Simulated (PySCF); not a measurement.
C₄H₆BNO, SMILES CC1=CB(O)C=N1. Atoms are numbered in the order given.

```xyz
13

C     -0.4330     2.5044     0.0000
C     -0.1809     1.0392     0.0000
C     -1.0619    -0.0011     0.0000
B     -0.1525    -1.2677     0.0000
O     -0.4161    -2.5990     0.0000
C      1.3309    -0.6235     0.0000
N      1.2498     0.6674     0.0000
H      0.0573     2.9679     0.8834
H     -1.5104     2.7517     0.0000
H      0.0573     2.9679    -0.8834
H     -2.1513     0.1430     0.0000
H     -1.3728    -2.7895     0.0000
H      2.3324    -1.0958     0.0000
```
Charge 0, spin multiplicity 1.

Coordinates come from a PBE-D3(BJ)/def2-SVP optimisation. This is a generated structure with no PubChem entry under its InChIKey; it may be hypothetical. One conformer was computed; it need not be the lowest.

All values below come from r2SCAN/def2-TZVP (PySCF).

Atomic charges (e):

```csv
atom,meta-Löwdin,Löwdin
C1,-0.35,-0.26
C2,0.18,-0.17
C3,-0.34,-0.10
B4,0.29,-0.65
O5,-0.46,0.22
C6,-0.06,-0.10
N7,-0.26,0.14
H8,0.14,0.14
H9,0.12,0.13
H10,0.14,0.14
H11,0.12,0.14
H12,0.36,0.22
H13,0.12,0.13
```

Computed Mayer and Wiberg (Löwdin basis) orders of the bonds:
| bond | Mayer | Wiberg |
|---|---|---|
| C1–C2 | 0.97 | 1.29 |
| C2–C3 | 1.77 | 1.78 |
| C3–B4 | 1.04 | 1.21 |
| B4–O5 | 1.37 | 2.03 |
| B4–C6 | 0.94 | 1.06 |
| C2–N7 | 0.94 | 1.21 |
| C6–N7 | 1.88 | 2.19 |
| C1–H8 | 0.95 | 0.87 |
| C1–H9 | 0.98 | 0.90 |
| C1–H10 | 0.95 | 0.87 |
| C3–H11 | 0.95 | 0.83 |
| O5–H12 | 0.87 | 0.93 |
| C6–H13 | 0.94 | 0.86 |
